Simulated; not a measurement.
One geometry of [NiMe4]2- (C₄H₁₂Ni²⁻), several levels of theory.

```yaml
crystal:
  periodic: [false, false, false]
  atoms:
    - {symbol: Ni, position_ang: [-0.000111, -0.000158, -0.000017]}
    - {symbol: C, position_ang: [2.002181, -0.025910, -0.065054]}
    - {symbol: H, position_ang: [2.475409, -1.042181, -0.131078]}
    - {symbol: H, position_ang: [2.417944, 0.474399, 0.851625]}
    - {symbol: H, position_ang: [2.371597, 0.570742, -0.942586]}
    - {symbol: C, position_ang: [0.026916, 2.002905, 0.027909]}
    - {symbol: H, position_ang: [-0.513657, 2.401835, -0.873243]}
    - {symbol: H, position_ang: [1.044613, 2.477447, 0.040305]}
    - {symbol: H, position_ang: [-0.530701, 2.388616, 0.923865]}
    - {symbol: C, position_ang: [-2.002368, 0.026184, 0.063024]}
    - {symbol: H, position_ang: [-2.359021, -0.497928, 0.991206]}
    - {symbol: H, position_ang: [-2.428045, -0.547782, -0.804008]}
    - {symbol: H, position_ang: [-2.477979, 1.043432, 0.053893]}
    - {symbol: C, position_ang: [-0.026684, -2.003322, -0.025960]}
    - {symbol: H, position_ang: [0.457524, -2.376864, -0.969125]}
    - {symbol: H, position_ang: [-1.042153, -2.478871, 0.035783]}
    - {symbol: H, position_ang: [0.584534, -2.412536, 0.823472]}
basis:
  gaussian: {orbitals: STO-3G, initial_orbitals: start.molden}
total_charge: -2
hamiltonian: {xc: hf}
scf: {omitted_lower_state_checks: [starts]}
output: {orbitals: {seedname: orbitals}}
```

The file start.molden holds the orbitals of an earlier run on this structure, at another level or in another basis.

```sh
$ dft run in.yaml --threads 4 --pin off --events-out ev --progress --plain --max-ram 8704MiB
```

Output, abridged:

```
Functional definition: HF
615 factors; integrals over basis functions are off by at most 3.1e-4 eV
mean field evaluation 1: about -44763.2554 eV, gradient 8.0e1 eV
mean field evaluation 2: about -44784.6081 eV, gradient 1.9e1 eV
mean field evaluation 4: about -44787.8646 eV, gradient 1.9e1 eV
mean field evaluation 8: about -44790.6093 eV, gradient 9.3e-3 eV
mean field -44791.06353171 eV, -1646.0412243169 hartree, gradient 1.8e-5 eV, S^2 0.000000; 0 other end points of the search recorded, 0 dependent functions left out
reference -44791.06353171 eV, -1646.0412243169 hartree; 33, 33 occupied and 17, 17 virtual orbitals, 615 factors
Total energy: -44791.06353171 eV, -1646.0412243169 hartree
Checks for a lower state left out: starts
```

Run time 0.3 s (4 threads of Intel Xeon 6975P-C on a shared host).

First input, but with `gaussian: {orbitals: def2-TZVPD, initial_orbitals: start.molden}`, `hamiltonian: {xc: {name: wB97M-V}}` (abridged; 14 s):

```
Functional definition: wB97M-V
mean field -45379.54084032 eV, -1667.6673665244 hartree, gradient 1.7e-5 eV, S^2 0.000000
Total energy: -45379.54091374 eV, -1667.6673692223 hartree
Checks for a lower state left out: starts
```

The first input with `gaussian: {orbitals: def2-TZVPD, initial_orbitals: start.molden}`, `hamiltonian: {xc: pbe, dispersion: d4}`, `output: {forces: true, orbitals: {seedname: orbitals}}` (abridged; 3.9 s):

```
Functional definition: PBE
mean field -45373.25296244 eV, -1667.4362912740 hartree, gradient 8.9e-6 eV, S^2 0.000000
Total energy: -45373.71907968 eV, -1667.4534207667 hartree
Atom 0 force     0.001319     0.001208    -0.000228 eV/Å
Atom 1 force     0.260488     0.022252    -0.009335 eV/Å
Atom 2 force    -0.113144     0.168029     0.013234 eV/Å
Atom 3 force    -0.088980    -0.082273    -0.180841 eV/Å
Atom 4 force    -0.079273    -0.100703     0.177326 eV/Å
Atom 5 force    -0.022764     0.261638     0.005478 eV/Å
Atom 6 force     0.089803    -0.085613     0.177689 eV/Å
Atom 7 force    -0.167065    -0.113757    -0.003955 eV/Å
Atom 8 force     0.091924    -0.082889    -0.178874 eV/Å
Atom 9 force    -0.260869    -0.023019     0.007415 eV/Å
Atom 10 force     0.076894     0.086324    -0.182713 eV/Å
Atom 11 force     0.090355     0.095145     0.172706 eV/Å
Atom 12 force     0.114207    -0.167536     0.001568 eV/Å
Atom 13 force     0.022586    -0.260639    -0.003336 eV/Å
Atom 14 force    -0.079741     0.080733     0.187015 eV/Å
Atom 15 force     0.168168     0.113604    -0.010955 eV/Å
Atom 16 force    -0.103907     0.087496    -0.172194 eV/Å
Dipole moment:    -0.000049     0.000203     0.000019 e Å
Checks for a lower state left out: starts
```

Geometry: PBE-D4/def2-SVPD.

A multiply charged anion in the gas phase is held together partly by the finite basis. The restricted singlet is unstable towards broken spin symmetry in Hartree–Fock (as tested in another run); at HF/STO-3G this wasn't settled. At HF/STO-3G, ωB97M-V/def2-TZVPD, PBE-D4/def2-TZVPD the highest occupied level of the charge -2 singlet lies above zero (up to 10.44 eV). In Hartree–Fock with STO-3G the lack of diffuse functions raises the level. The electron is either unbound and held by the finite basis, or the level is raised by self-interaction error.
